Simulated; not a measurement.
Reactions of H₇InSSi₂ (`[SiH3][SiH2][S][InH2]`).

Calculated with an electronic-structure code (gas phase, PBE0-D4/def2-TZVP geometries, no zero-point term in ΔE). CCSD(T)/CBS is the MP2 limit (def2-TZVPP, def2-QZVPP) plus CCSD(T) − MP2 in def2-TZVPP, frozen cores. This one scheme is used for every species. Functionals use def2-TZVPP. Elements past krypton have def2 core potentials. For Ge, I, In, Se outer-core shells are correlated without core-valence functions, which leaves a few kJ/mol of doubt a bond. Scalar relativity is left out up to krypton. Each species was taken in one conformer, which may not be the lowest.

```tsv
reaction	PBE0-D4 (eV)	CCSD(T)/CBS(def2) (eV)
`[SiH3][SiH2][S][InH2]` + `FC=[Se]` → `F[C](=[Se])[InH2]` + `[SiH3][SiH2]S`	1.09	1.07
`[SiH3][SiH2][S][InH2]` + H₂Se → `[SiH3][SiH2][SeH]` + `[SH][InH2]`	0.01	0.03
`[SiH3][SiH2][S][InH2]` + HI → `[InH2][I]` + `[SiH3][SiH2]S`	-0.48	-0.48
`[SiH3][SiH2][S][InH2]` + `CCO` → `C[CH](O)[InH2]` + `[SiH3][SiH2]S`	1.62	1.61
`[SiH3][SiH2][S][InH2]` + `CC(O)[SiH2]O` → `C[CH](O)[InH2]` + `O[SiH2]S[SiH2][SiH3]`	0.65	0.67
`[SiH3][SiH2][S][InH2]` + H₂ → `[SiH3][SiH3]` + `[SH][InH2]`	0.46	0.49
`[SiH3][SiH2][S][InH2]` + `C[NH][GeH3]` → `C[N]([GeH3])[InH2]` + `[SiH3][SiH2]S`	0.91	0.78
`[SiH3][SiH2][S][InH2]` + `O[SiH2]S` → `O[SiH2]S[SiH2][SiH3]` + `[SH][InH2]`	0.02	0.06
`[SiH3][SiH2][S][InH2]` + `O[SiH3]` → `[SiH3]O[SiH2][SiH3]` + `[SH][InH2]`	-0.25	-0.31
`[SiH3][SiH2][S][InH2]` + `C[O][GeH3]` → `C[O][InH2]` + `[SiH3][SiH2][S][GeH3]`	0.45	0.45
```

Largest T1 diagnostic: 0.018, for `F[C](=[Se])[InH2]`.

Wall times of runs on species here (2 to 13 atoms): PBE0-D4/def2-TZVPP single point (23 runs), 0.05 to 6.5 s each on 2 to 4 threads, plus one NVIDIA H100 GPU for one of the runs; PBE0-D4/def2-TZVP vibrational analysis (21 runs), 0.15 s to 3.1 min each on 2 to 4 threads, plus one NVIDIA H100 GPU for one of the runs. They ran on various AMD EPYC and Arm Neoverse processors (where recorded). Some hosts and some GPUs were shared, and the program was a development build.
